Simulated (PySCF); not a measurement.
A GIAO shielding run with PySCF 2.14 (density fitting, non-relativistic, gas phase) on `CC[Si@H](Cl)[SiH2][SiH2]NC`, C3H14ClNSi3:

```
{"job": {"kind": "nmr", "xc": "PBE0", "basis": "pcSseg-1"}, "charge": 0, "multiplicity": 1}
C     -3.086333    -1.113150     0.192851
C     -2.396454    -1.234563    -1.162901
Si    -1.689832     0.394994    -1.782414
Cl    -0.605754     0.028546    -3.529658
Si    -0.124179     1.277996    -0.282102
Si     1.459675    -0.407153     0.105203
N      2.569177     0.124638     1.324453
C      3.779745    -0.573365     1.687954
H     -3.911775    -0.383408     0.169703
H     -3.510643    -2.076090     0.516657
H     -2.383704    -0.787189     0.976923
H     -1.564369    -1.957600    -1.115826
H     -3.090966    -1.614078    -1.932036
H     -2.786520     1.350754    -2.127019
H      0.513777     2.496406    -0.870682
H     -0.783033     1.667826     1.008685
H      0.696768    -1.668800     0.426825
H      2.222826    -0.698349    -1.147893
H      2.201744     0.717049     2.060430
H      4.200945    -1.075525     0.802303
H      3.638439    -1.350240     2.464982
H      4.550889     0.126510     2.052014
```

Hardware: 1 thread of an x86-64 server CPU, shared host. The job also computes population analyses, field gradients.

Q: How large is the calculation?

A: 98 electrons, 234 basis functions and 1305 auxiliary functions.

Q: How long does it take?

A: 77 s of wall time, with 12 SCF cycles and 4 response iterations. Times on a shared host scatter by some tens of per cent.

Q: And these other runs on the same molecule and hardware: GIAO shielding at KT3/pcSseg-1?

A: KT3/pcSseg-1: 234 functions, 2.1 min.
